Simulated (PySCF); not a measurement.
Computed with PBE0-D4/def2-TZVP run with PySCF 2.14.0.

```python
import json, numpy as np
from pyscf import gto, dft
from fastk import lowrank_exchange
atoms = """
Br     1.675169    -0.281678    -0.000005
B     -0.000413     0.565804    -0.000001
Br    -1.674756    -0.284126     0.000006
"""
def scf(charge, spin, dm0=None):
    mol = gto.M(atom=atoms, basis='def2-tzvp', ecp={}, charge=charge, spin=spin, verbose=4, max_memory=3780)
    mf = dft.KS(mol, xc='pbe0').density_fit(auxbasis="def2-universal-jkfit")
    mf.disp = 'd4'
    mf.grids.level = 3
    mf.conv_tol = 1e-8
    mf.max_cycle = 60
    mf.kernel(dm0)
    if not mf.converged:
        mf = mf.newton().run(mf.mo_coeff, mf.mo_occ).undo_soscf()
    return mf
mf = scf(0, 1)
lowrank_exchange(mf)  # same exchange matrices as the stock routine, built faster for response steps
mo, _, stable, _ = mf.stability(return_status=True)
if not stable:
    mf.kernel(mf.make_rdm1(mo, mf.mo_occ))
e, occ = np.ravel(mf.mo_energy), np.ravel(mf.mo_occ)
ev = 27.211386245988
occupied, empty = np.sort(e[occ > 0]) * ev, np.sort(e[occ == 0]) * ev
print("highest occupied levels (eV):", np.round(occupied[-6:], 3))
print("lowest empty levels (eV):", np.round(empty[:6], 3))
res = dict(converged=bool(mf.converged), energy=mf.e_tot, dispersion=float(mf.get_dispersion()) if mf.do_disp() else 0.0, nlc=bool(mf.do_nlc()), nao=mf.mol.nao, cycles=mf.cycles,
           occupied=occupied[-8:].tolist(), empty=empty[:8].tolist(), dipole=mf.dip_moment().tolist(), s2=float(mf.spin_square()[0]),
           mulliken=mf.mulliken_pop(verbose=3)[1].tolist(), meta_lowdin=mf.mulliken_meta(verbose=3)[1].tolist())
res["spin_pop"] = mf.mulliken_spin_pop(verbose=3)[1].tolist()
json.dump(res, open("result.json", "w"))
```

Output (fastk is a local helper that only speeds up exchange builds; the second block of atomic charges is the meta-Löwdin one):

```
nuclear repulsion = 292.14644663555
number of shells = 43
number of NR pGTOs = 252
number of NR cGTOs = 127
basis = def2-tzvp
ecp = {}

******** <class 'pyscf.df.df_jk.DFUKS'> ********
method = DFUKS
initial guess = minao
damping factor = 0
level_shift factor = 0
DIIS = <class 'pyscf.scf.diis.CDIIS'>
diis_start_cycle = 1
diis_space = 8
diis_damp = 0
SCF conv_tol = 1e-08
SCF conv_tol_grad = None
SCF max_cycles = 60
direct_scf = False
number electrons alpha = 38  beta = 37
XC library pyscf.dft.libxc version 7.1.2
    S. Lehtola, C. Steigemann, M. J. T. Oliveira, and M. A. L. Marques,  SoftwareX 7, 1–5 (2018)
XC functionals = pbe0
    C. Adamo and V. Barone,  J. Chem. Phys. 110, 6158 (1999)
    M. Ernzerhof and G. E. Scuseria,  J. Chem. Phys. 110, 5029 (1999)
radial grids:
    Treutler-Ahlrichs [JCP 102, 346 (1995); DOI:10.1063/1.469408] (M4) radial grids

becke partition: Becke, JCP 88, 2547 (1988); DOI:10.1063/1.454033
grids dens level: 3
symmetrized grids: False
small_rho_cutoff = 0
tot grids = 54896
******** <class 'pyscf.df.df.DF'> ********
auxbasis = def2-universal-jkfit
Calc dispersion correction with DFTD4.
Parameters: xc=pbe0, atm=True
init E= -5170.7501089633
  alpha nocc = 38  HOMO = -0.158039742859039  LUMO = -0.0828704888823388
  beta  nocc = 37  HOMO = -0.325142126035445  LUMO = -0.158039742859048

WARN: HOMO -0.158039742859039 >= LUMO -0.158039742859048

cycle= 1 E= -5172.51409377138  delta_E= -1.76  |g|= 0.279  |ddm|= 1.41
  alpha nocc = 38  HOMO = -0.249389165842409  LUMO = -0.08762397605188
  beta  nocc = 37  HOMO = -0.32594851769972  LUMO = -0.116412488700757
  HOMO = -0.249389165842  LUMO = -0.116412488701  gap/eV = 3.61848
cycle= 2 E= -5172.51806022894  delta_E= -0.00397  |g|= 0.209  |ddm|= 0.422
  alpha nocc = 38  HOMO = -0.217359458744168  LUMO = -0.0491769253637262
  beta  nocc = 37  HOMO = -0.320359728543294  LUMO = -0.0752522539264504
  HOMO = -0.217359458744  LUMO = -0.0752522539265  gap/eV = 3.86693
cycle= 3 E= -5172.53040521428  delta_E= -0.0123  |g|= 0.0751  |ddm|= 0.19
  alpha nocc = 38  HOMO = -0.229593908665978  LUMO = -0.0595384626662074
  beta  nocc = 37  HOMO = -0.320321209242491  LUMO = -0.0837288126970375
  HOMO = -0.229593908666  LUMO = -0.083728812697  gap/eV = 3.96919
cycle= 4 E= -5172.53373347825  delta_E= -0.00333  |g|= 0.011  |ddm|= 0.0693
  alpha nocc = 38  HOMO = -0.231861857404207  LUMO = -0.0579747089509244
  beta  nocc = 37  HOMO = -0.321840660557605  LUMO = -0.0791907141755139
  HOMO = -0.231861857404  LUMO = -0.0791907141755  gap/eV = 4.15439
cycle= 5 E= -5172.53388122606  delta_E= -0.000148  |g|= 0.00377  |ddm|= 0.0275
  alpha nocc = 38  HOMO = -0.231983672618597  LUMO = -0.0573805543299262
  beta  nocc = 37  HOMO = -0.320969412813296  LUMO = -0.0782308442711184
  HOMO = -0.231983672619  LUMO = -0.0782308442711  gap/eV = 4.18383
cycle= 6 E= -5172.53389356571  delta_E= -1.23e-05  |g|= 0.000929  |ddm|= 0.00744
  alpha nocc = 38  HOMO = -0.231989051964858  LUMO = -0.0572418168401718
  beta  nocc = 37  HOMO = -0.321103232256648  LUMO = -0.0780287419312309
  HOMO = -0.231989051965  LUMO = -0.0780287419312  gap/eV = 4.18947
cycle= 7 E= -5172.53389506584  delta_E= -1.5e-06  |g|= 0.000238  |ddm|= 0.00252
  alpha nocc = 38  HOMO = -0.232049886125631  LUMO = -0.057215090289354
  beta  nocc = 37  HOMO = -0.321114359864759  LUMO = -0.0780542000509659
  HOMO = -0.232049886126  LUMO = -0.078054200051  gap/eV = 4.19044
cycle= 8 E= -5172.5338951578  delta_E= -9.2e-08  |g|= 0.000121  |ddm|= 0.000641
  alpha nocc = 38  HOMO = -0.232043800454761  LUMO = -0.0571994471550124
  beta  nocc = 37  HOMO = -0.321117207208806  LUMO = -0.0780448314655526
  HOMO = -0.232043800455  LUMO = -0.0780448314656  gap/eV = 4.19053
cycle= 9 E= -5172.53389517081  delta_E= -1.3e-08  |g|= 2.51e-05  |ddm|= 0.000164
  alpha nocc = 38  HOMO = -0.232037336760133  LUMO = -0.0571886158032608
  beta  nocc = 37  HOMO = -0.321114276456628  LUMO = -0.0780393834498074
  HOMO = -0.23203733676  LUMO = -0.0780393834498  gap/eV = 4.19050
cycle= 10 E= -5172.53389517186  delta_E= -1.06e-09  |g|= 6.62e-06  |ddm|= 5.59e-05
  alpha nocc = 38  HOMO = -0.232039717310062  LUMO = -0.0571888028454843
  beta  nocc = 37  HOMO = -0.321115540183221  LUMO = -0.0780413373823006
  HOMO = -0.23203971731  LUMO = -0.0780413373823  gap/eV = 4.19051
Extra cycle  E= -5172.53389517196  delta_E= -1.02e-10  |g|= 3.55e-06  |ddm|= 1.47e-05
converged SCF energy = -5172.53389517196  <S^2> = 0.7541037  2S+1 = 2.0040995
uhf_internal: lowest eigs of H = [0.1384627  0.3334751  0.35651688]
<class 'pyscf.df.df_jk.DFUKS'> wavefunction is stable in the internal stability analysis
highest occupied levels (eV): [-9.88  -9.107 -9.104 -8.863 -8.738 -6.314]
lowest empty levels (eV): [-2.257 -2.124 -1.556  0.817  1.024  1.586]
Calc dispersion correction with DFTD4.
Parameters: xc=pbe0, atm=True
Dipole moment(X, Y, Z, Debye):  0.00031, -0.41744,  0.00000
 ** Mulliken atomic charges   ( Nelec_alpha | Nelec_beta ) **
charge of  0Br =     -0.01368  (    17.53933     17.47435 )
charge of  1B =      0.02736  (     2.92134      2.05130 )
charge of  2Br =     -0.01368  (    17.53933     17.47435 )
 ** Mulliken pop alpha/beta on meta-lowdin orthogonal AOs **
 ** Mulliken atomic charges   ( Nelec_alpha | Nelec_beta ) **
charge of  0Br =      0.03389  (    17.51447     17.45164 )
charge of  1B =     -0.06778  (     2.97106      2.09672 )
charge of  2Br =      0.03389  (    17.51447     17.45164 )
 ** Mulliken Spin Density (per atom)  **
spin density of  0 Br =      0.06498
spin density of  1 B =      0.87005
spin density of  2 Br =      0.06498
```

Cost: about 100 core-seconds (a rough figure).
